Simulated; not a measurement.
Values are calculated unless marked as measured or tabulated.
Ionisation of the californium ion Cf+, [Rn] 5f10 7s1, to Cf2+, [Rn] 5f10, under several functionals. Dirac Kohn-Sham, spin-unpolarised, spherical densities, finite nucleus; open shells fill j = l - 1/2 first; a radial shooting solver on a logarithmic mesh with Libxc functionals. Known Delta-SCF values: exchange-only B88 11.714 eV; PBE 12.303 eV. What does AM05 give, and what is its highest occupied eigenvalue?

Answer. 12.183 eV by Delta-SCF; the 7s1/2 eigenvalue is -9.290 eV. NIST: 12.0 eV (semi-empirical).

Beside tabulated values, note that spin-unpolarised runs miss the spin-polarisation part of the exchange energy of open shells.

Cost: 8 timed runs behind this took 0.2 to 0.23 s of wall time each (median 0.21 s), on one thread (processor not recorded).
